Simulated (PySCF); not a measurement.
## Heteronuclear NMR

Geometry:
```json
{"atom": "C1", "x (Å)": "3.235", "y (Å)": "-0.738", "z (Å)": "0.052"}
{"atom": "N2", "x (Å)": "1.806", "y (Å)": "-0.725", "z (Å)": "-0.062"}
{"atom": "C3", "x (Å)": "1.166", "y (Å)": "0.364", "z (Å)": "0.059"}
{"atom": "C4", "x (Å)": "-0.258", "y (Å)": "0.359", "z (Å)": "-0.059"}
{"atom": "C5", "x (Å)": "-1.048", "y (Å)": "1.453", "z (Å)": "0.050"}
{"atom": "C6", "x (Å)": "-2.469", "y (Å)": "1.251", "z (Å)": "-0.101"}
{"atom": "C7", "x (Å)": "-2.837", "y (Å)": "-0.020", "z (Å)": "-0.336"}
{"atom": "Cl8", "x (Å)": "-4.471", "y (Å)": "-0.482", "z (Å)": "-0.548"}
{"atom": "Si9", "x (Å)": "-1.311", "y (Å)": "-1.174", "z (Å)": "-0.394"}
{"atom": "H10", "x (Å)": "3.704", "y (Å)": "-0.103", "z (Å)": "-0.706"}
{"atom": "H11", "x (Å)": "3.575", "y (Å)": "-1.764", "z (Å)": "-0.085"}
{"atom": "H12", "x (Å)": "3.564", "y (Å)": "-0.381", "z (Å)": "1.032"}
{"atom": "H13", "x (Å)": "1.657", "y (Å)": "1.331", "z (Å)": "0.253"}
{"atom": "H14", "x (Å)": "-0.667", "y (Å)": "2.447", "z (Å)": "0.241"}
{"atom": "H15", "x (Å)": "-3.153", "y (Å)": "2.083", "z (Å)": "-0.026"}
{"atom": "H16", "x (Å)": "-1.351", "y (Å)": "-2.140", "z (Å)": "0.697"}
{"atom": "H17", "x (Å)": "-1.148", "y (Å)": "-1.749", "z (Å)": "-1.724"}
```

[PySCF 2.14: shieldings: GIAO PBE0/pcSseg-1; GFN2-xTB geometry; equivalent nuclei averaged; non-relativistic Hamiltonian; one computed conformer; in vacuum]

**Question.** Where does ²⁹Si resonate?

**Answer.** 
```tsv
atoms	environment	σ (ppm)	δ (ppm)
Si9	silicon bonded to 2 C, 2 H, in a 5-membered ring	398.0	-47.2
```

Shieldings were converted by a linear fit to measured shifts: ²⁹Si (scatter 8.9 ppm rms, 25.8 ppm with the 6 outliers that the fit left out vs TMS, solution or neat liquid). Occasional misses reach two or three times the rms, and more in compound classes unlike the fitted ones.

On a 500 MHz spectrometer ²⁹Si resonates near 99.3 MHz, so 1 ppm is 99.3 Hz.

**Question.** Where does ¹⁵N resonate?

**Answer.** 
| atoms | environment | σ (ppm) | δ (ppm) |
| --- | --- | --- | --- |
| N2 | imine nitrogen | -113.4 | -43.6 |

Shieldings were converted by a linear fit to measured shifts: ¹⁵N: δ = -148.07 − 0.921σ (rms 6.3 ppm, 71 shifts vs CH3NO2, solution or neat liquid). Occasional misses reach two or three times the rms, and more in compound classes unlike the fitted ones.

On a 600 MHz spectrometer ¹⁵N resonates near 60.8 MHz, so 1 ppm is 60.8 Hz.

Time and hardware: the PBE0/pcSseg-1 NMR shielding run behind this (17 atoms in its input) needed 39 s on one thread of Arm Neoverse V2, with a peak memory of 0.92 GiB. The host was shared with other jobs, which can slow a run.
